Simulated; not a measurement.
A set of 12 reactions (ligand exchange), with CCSD(T)/CBS values in kJ/mol:

```csv
reaction,ΔE
`BCC(Cl)Br` + `N[SiH2][TeH]` → `B[Te][SiH2]N` + `CC(Cl)Br`,-73.8
`CO[Si](F)(F)F` + CH₃SH → `CS[Si](F)(F)F` + CH₃OH,58.7
`C=CN(C)[SiH3]` + `N=C=C(O)F` → `OC(F)=C=N[SiH3]` + `C=CNC`,7.7
`C[N]([AlH2])[AlH2]` + `F/C=C\S` → `F/C=C/[S][AlH2]` + `C[NH][AlH2]`,-20.2
`CC1(F)C=C1[SiH3]` + `[CH3][AlH][OH]` → `[CH3][AlH][O][SiH3]` + `CC1(F)C=C1`,-84.2
`BB(C)I` + `NC[TeH]` → `BNC[TeH]` + `CBI`,-156.6
`C[N](C)[Au]` + H–F → `[F][Au]` + `CNC`,56.9
`F[Si](F)(Cl)[SiH](Cl)Cl` + H₂S → `S[SiH](Cl)Cl` + `F[SiH](F)Cl`,-77.7
`C[C](F)(Cl)[SnH3]` + `CCS` → `CC[S][SnH3]` + `CC(F)Cl`,-94.3
`F[SiH2][GeH3]` + `CC(=O)O` → `CC(=O)O[SiH2]F` + GeH₄,-91.3
`C[N]([AlH2])[AlH2]` + `N[Si]1(Cl)CO1` → `[AlH2][NH][Si]1(Cl)CO1` + `C[NH][AlH2]`,-22.0
`BC(F)CCl` + `[OH][Al]([OH])[F]` → `B[O][Al]([OH])[F]` + `FCCCl`,-148.0
```

Gas-phase electronic energies from the program, PBE0-D4/def2-TZVP geometries. CCSD(T)/CBS is the MP2 limit (def2-TZVPP, def2-QZVPP) plus CCSD(T) − MP2 in def2-TZVPP, frozen cores. This one scheme is used for every species. Double bonds are as drawn, so ΔE can hold a change between cis and trans. DFT in def2-TZVPP. B3LYP here is the variant with VWN-RPA as its local correlation; programs differ in this. Elements past krypton have def2 core potentials. For Au, Br, Ge, I, Sn, Te outer-core shells are correlated without core-valence functions, which leaves a few kJ/mol of doubt a bond. Scalar relativity is left out up to krypton. One conformer a species, not always the lowest. Close contacts that the SMILES don't draw, and that count in the energies: I···B 2.66 Å in `BB(C)I`.

Problem. Give the mean, mean absolute and largest difference (level minus CCSD(T)/CBS, kJ/mol) for: r2SCAN-D4, PBE0-D4, B3LYP-D4, ωB97M-V, PBE, r2SCAN, PBE0, HF/def2-TZVPP, MP2/def2-TZVPP, SCS-MP2/def2-TZVPP, HF/def2-QZVPP, SCS-MP2/def2-QZVPP, HF/CBS(def2), CCSD/CBS(def2). (Estimate.)

Solution. Computed: 
| level | mean | mean absolute | largest |
| --- | --- | --- | --- |
| r2SCAN-D4 | -0.4 | 3.6 | -7.6 |
| PBE0-D4 | -0.1 | 7.7 | -18.1 |
| B3LYP-D4 | -0.7 | 5.1 | -20.4 |
| ωB97M-V | -3.5 | 5.8 | -44.1 |
| PBE | 1.6 | 9.8 | 23.7 |
| r2SCAN | -0.8 | 3.6 | -9.2 |
| PBE0 | -1.4 | 7.9 | -24.4 |
| HF/def2-TZVPP | -13.8 | 21.9 | -93.8 |
| MP2/def2-TZVPP | 0.3 | 5.7 | 33.5 |
| SCS-MP2/def2-TZVPP | -1.3 | 5.1 | 11.0 |
| HF/def2-QZVPP | -14.2 | 22.9 | -97.1 |
| SCS-MP2/def2-QZVPP | -1.7 | 4.7 | 9.1 |
| HF/CBS(def2) | -14.2 | 23.1 | -97.5 |
| CCSD/CBS(def2) | -1.4 | 3.3 | -14.6 |

The largest T1 diagnostic in the set is 0.030, for `[F][Au]` (customary mark 0.02).

CCSD(T)/CBS is a level of theory with its own doubt, and the functionals carry their triple-zeta basis error, so these figures describe this set and don't rank the functionals.

Wall times of runs on species here (2 to 14 atoms): PBE0-D4/def2-TZVPP single point (46 runs), 0.15 to 6 s each on 2 to 4 threads, plus one NVIDIA H100 GPU for one of the runs; r2SCAN-D4/def2-TZVPP single point (46 runs), 0.45 to 9 s each on 2 to 4 threads, plus one NVIDIA H100 GPU for one of the runs; wB97M-V/def2-TZVPP single point (46 runs), 0.55 to 20 s each on 2 to 4 threads, plus one NVIDIA H100 GPU for one of the runs; CCSD(T)/def2-QZVPP single point (8 runs), 0.75 to 89 s each on 2 to 4 threads, plus one NVIDIA H100 GPU for 2 of the runs; PBE0-D4/def2-TZVP relaxation (46 runs), 0.6 to 77 s each on 2 to 4 threads, plus one NVIDIA H100 GPU for 2 of the runs; PBE0-D4/def2-TZVP vibrational analysis (35 runs), 1.2 s to 4.9 min each on 2 to 4 threads. They ran on various AMD EPYC, Arm Neoverse and Intel Xeon processors (where recorded). Some hosts and some GPUs were shared, and the program was a development build.
